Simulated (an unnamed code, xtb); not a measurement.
**Ligand exchange: BrF + CH2F2 → HF + CHBrF2**

Species: BrF (bromine fluoride), singlet; CH2F2 (difluoromethane) `FCF`, singlet; HF, singlet; CHBrF2 `FC(F)Br`, singlet. The partners trade Br for H: F–Br and C–H bonds give way to F–H and C–Br.

Shapes, held fixed at every level: PBE0-D4/def2-TZVP. Programs: unnamed code, xtb 6.7.1. The zero-point and thermal change to 298 K, harmonic and unscaled (PBE0-D4/def2-TZVP), is -3.7 kJ/mol.

| level | kind | ΔH(298 K) (kJ/mol) | less CCSD(T)/def2-TZVPP | core time (sum over the molecules) |
| --- | --- | --- | --- | --- |
| GFN2-xTB | semi-empirical | -65.6 | +126.7 | – |
| r2SCAN-D4/def2-TZVPP | meta-GGA | -192.6 | -0.3 | 15 s |
| PBE0-D4/def2-TZVPP | global hybrid | -191.5 | +0.8 | 7.3 s |
| r2SCAN0-D4/def2-TZVPP | global hybrid | -199.8 | -7.5 | 15 s |
| B2PLYP/def2-TZVPP | double hybrid | -182.1 | +10.2 | 13 s |
| MP2/def2-TZVPP | perturbation theory | -208.2 | -15.9 | – |
| CCSD(T)/def2-SVP | coupled cluster or CI | -185.8 | +6.5 | 7.1 s |
| CCSD/def2-TZVPP | coupled cluster or CI | -191.2 | +1.1 | – |
| CCSD(T)/def2-TZVPP | coupled cluster or CI | -192.3 | 0.0 | 56 s |

The highest level, CCSD(T)/def2-TZVPP, gives ΔH(298 K) = -192.3 kJ/mol; the levels span -208.2 to -65.6. GFN2-xTB strays far from the other rows. The column of differences is taken from that level and isn't an error. No measured value is set beside it here. Relativity is left out for Br. Outer-core shells of Br are correlated, in sets that cover them unevenly. Core time is wall time times threads, on shared x86 and Arm servers, and rough.

Timing: 43 timed runs behind this, on 1 to 4 threads of various AMD EPYC, Arm Neoverse and Intel Xeon processors (where recorded). Of these: PBE0-D4/def2-TZVP vibrational analysis in the unnamed code (4 runs, 2 to 5 atoms), 1.2 to 22 s each on 2 to 4 threads. Each time covers all that its run computed. Some hosts were shared, so the times are rough. The unnamed code was a development build.
